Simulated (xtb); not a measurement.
xtb input (GFN2-xTB):

```bash
xtb mol.xyz --gfn 2 --ohess tight --chrg -1 --uhf 0
```
mol.xyz:
```
3

B      0.32678807    -0.28308620     0.29496266
Cl     0.88941487     0.43934759    -1.15146482
Cl    -1.19376270    -0.09763432     0.88184468
```

Output:

```
           -------------------------------------------------
          |                Calculation Setup                |
           -------------------------------------------------

           -------------------------------------------------
          |                 G F N 2 - x T B                 |
           -------------------------------------------------

        Reference                      10.1021/acs.jctc.8b01176
      * Hamiltonian:
        H0-scaling (s, p, d)           1.850000    2.230000    2.230000
        zeta-weighting                 0.500000
      * Dispersion:
        s8                             2.700000
        a1                             0.520000
        a2                             5.000000
        s9                             5.000000
      * Repulsion:
        kExp                           1.500000    1.000000
        rExp                           1.000000
      * Coulomb:
        alpha                          2.000000
        third order                    shell-resolved
        anisotropic                    true
        a3                             3.000000
        a5                             4.000000
        cn-shift                       1.200000
        cn-exp                         4.000000
        max-rad                        5.000000

          ...................................................
          :                      SETUP                      :
          :.................................................:
          :  # basis functions                  24          :
          :  # atomic orbitals                  22          :
          :  # shells                            8          :
          :  # electrons                        18          :
          :  max. iterations                   250          :
          :  Hamiltonian                  GFN2-xTB          :
          :  restarted?                      false          :
          :  GBSA solvation                  false          :
          :  PC potential                    false          :
          :  electronic temp.          300.0000000     K    :
          :  accuracy                    1.0000000          :
          :  -> integral cutoff          0.2500000E+02      :
          :  -> integral neglect         0.1000000E-07      :
          :  -> SCF convergence          0.1000000E-05 Eh   :
          :  -> wf. convergence          0.1000000E-03 e    :
          :  Broyden damping             0.4000000          :
          :  net charge                         -1          :
          :  unpaired electrons                  0          :
          ...................................................

 iter      E             dE          RMSdq      gap      omega  full diag
   1    -10.4249671 -0.104250E+02  0.141E+01    1.40       0.0  T
   2    -10.5051941 -0.802270E-01  0.895E+00    1.57       1.0  T
   3    -10.5073310 -0.213693E-02  0.224E+00    1.99       1.0  T
   4    -10.5075653 -0.234289E-03  0.640E-01    2.17       1.0  T
   5    -10.5073299  0.235399E-03  0.553E-01    2.09       1.0  T
   6    -10.5077133 -0.383359E-03  0.269E-01    2.15       1.0  T
[...]
 ---------------------------------------------------------------------------
     1   5 B    1.469 --     3 Cl   0.734     2 Cl   0.734
     2  17 Cl   0.749 --     1 B    0.734
     3  17 Cl   0.749 --     1 B    0.734
 ---------------------------------------------------------------------------

Topologies differ in total number of bonds
Writing topology from bond orders to xtbtopo.mol

molecular dipole:
                 x           y           z       tot (Debye)
 q only:        0.642      -0.620       0.512
   full:       -0.254       0.176      -0.209       0.948
molecular quadrupole (traceless):
                xx          xy          yy          xz          yz          zz
 q only:       -2.214      -1.483       3.928       6.277       1.747      -1.713
  q+dip:       -3.118       0.262       4.816       5.550       3.710      -1.698
   full:       -3.369       0.944       5.001       5.134       4.380      -1.632

           -------------------------------------------------
          |                Geometry Summary                 |
           -------------------------------------------------

      molecular mass/u    :       81.7169032
   center of mass at/Å    :       -0.1383558       0.1490176      -0.1088239
  moments of inertia/u·Å² :        0.1201974E+02   0.1526695E+03   0.1646893E+03
rotational constants/cm⁻¹ :        0.1402496E+01   0.1104191E+00   0.1023602E+00

           -------------------------------------------------
          |               Frequency Printout                |
           -------------------------------------------------
 projected vibrational frequencies (cm⁻¹)
eigval :       -0.00    -0.00    -0.00     0.00     0.00     0.00
eigval :      245.18   367.19   636.44
 reduced masses (amu)
   1: 34.41   2: 17.93   3: 26.92   4: 35.22   5: 32.83   6: 32.68   7: 33.91   8: 15.63
   9: 15.61
 IR intensities (km·mol⁻¹)
   1:  5.89   2: 16.97   3: 13.67   4:  1.61   5:  6.56   6:  7.09   7:  0.10   8:137.74
   9:  0.01
 Raman intensities (Ä⁴*amu⁻¹)
   1:  0.00   2:  0.00   3:  0.00   4:  0.00   5:  0.00   6:  0.00   7:  0.00   8:  0.00
   9:  0.00
 output can be read by thermo (or use thermo option).
 writing <g98.out> molden fake output.
 recommended (thermochemical) frequency scaling factor: 1.0
           -------------------------------------------------
          |             Thermodynamic Functions             |
           -------------------------------------------------

c2v symmetry found (for desy threshold:  0.10E+00) used in thermo

          ...................................................
          :                      SETUP                      :
          :.................................................:
          :  # frequencies                           3      :
          :  # imaginary freq.                       0      :
          :  linear?                             false      :
          :  only rotor calc.                    false      :
          :  symmetry                              c2v      :
          :  rotational number                       2      :
          :  scaling factor                  1.0000000      :
          :  rotor cutoff                   50.0000000 cm⁻¹ :
          :  imag. cutoff                  -20.0000000 cm⁻¹ :
          :.................................................:

    mode    ω/cm⁻¹     T·S(HO)/kcal·mol⁻¹    T·S(FR)/kcal·mol⁻¹   T·S(vib)
   ------------------------------------------------------------------------
       1    245.18    -0.52622 ( 99.83%)    -0.58534 (  0.17%)    -0.52632
   ------------------------------------------------------------------------

   temp. (K)  partition function   enthalpy   heat capacity  entropy
                                   cal/mol     cal/K/mol   cal/K/mol   J/K/mol
 298.15  VIB   1.82                  613.049      4.265      3.248
Note: The following floating-point exceptions are signalling: IEEE_UNDERFLOW_FLAG IEEE_DENORMAL
normal termination of xtb
         ROT  0.210E+05              888.752      2.981     22.758
         INT  0.382E+05             1501.801      7.246     26.007
         TR   0.715E+27             1481.254      4.968     39.098
         TOT                        2983.0553    12.2137    65.1049   272.3990

       T/K    H(0)-H(T)+PV         H(T)/Eh          T*S/Eh         G(T)/Eh
   ------------------------------------------------------------------------
    298.15    0.475380E-02    0.759882E-02    0.309335E-01   -0.233346E-01
   ------------------------------------------------------------------------

         :::::::::::::::::::::::::::::::::::::::::::::::::::::
         ::                  THERMODYNAMIC                  ::
         :::::::::::::::::::::::::::::::::::::::::::::::::::::
         :: total free energy         -10.544075218665 Eh   ::
         ::.................................................::
         :: total energy              -10.520740584589 Eh   ::
         :: zero point energy           0.002845019503 Eh   ::
         :: G(RRHO) w/o ZPVE           -0.026179653578 Eh   ::
         :: G(RRHO) contrib.           -0.023334634075 Eh   ::
         :::::::::::::::::::::::::::::::::::::::::::::::::::::

optimized geometry written to: xtbopt.xyz

           -------------------------------------------------
          | TOTAL ENERGY              -10.520740584589 Eh   |
          | TOTAL ENTHALPY            -10.513141763921 Eh   |
          | TOTAL FREE ENERGY         -10.544075218665 Eh   |
          | GRADIENT NORM               0.000006580890 Eh/α |
          | HOMO-LUMO GAP               2.245480798044 eV   |
           -------------------------------------------------

------------------------------------------------------------------------
------------------------------------------------------------------------
 total:
 SCF:
 ANC optimizer:
 analytical hessian:
```
